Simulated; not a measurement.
Cartesian coordinates in Å:
```
O 0.6996 1.6326 0.9908
C -0.2466 0.9033 0.7877
B -0.0745 -0.3302 -0.2257
O -1.1217 -1.1514 -0.4615
O 1.1338 -0.4947 -0.8086
H -1.2101 1.1023 1.3045
H -0.9180 -1.8581 -1.0820
H 1.7375 0.1963 -0.5053
```

Total charge 0; spin multiplicity 1.

List the PBE0/def2-TZVPP orbital energies in eV (the Gaussian-basis code of the program). (An estimate is asked.)

The program gave: Occupied: -523.51, -523.36, -523.20, -280.44, -185.85, -29.89, -29.48, -28.76, -17.90, -16.02, -15.52, -14.16, -12.64, -12.06, -11.28, -11.05, -10.92, -9.81, -7.46. Lowest empty: -1.99, 0.72, 1.58, 2.18, 2.43, 3.40, 3.75, 3.88.
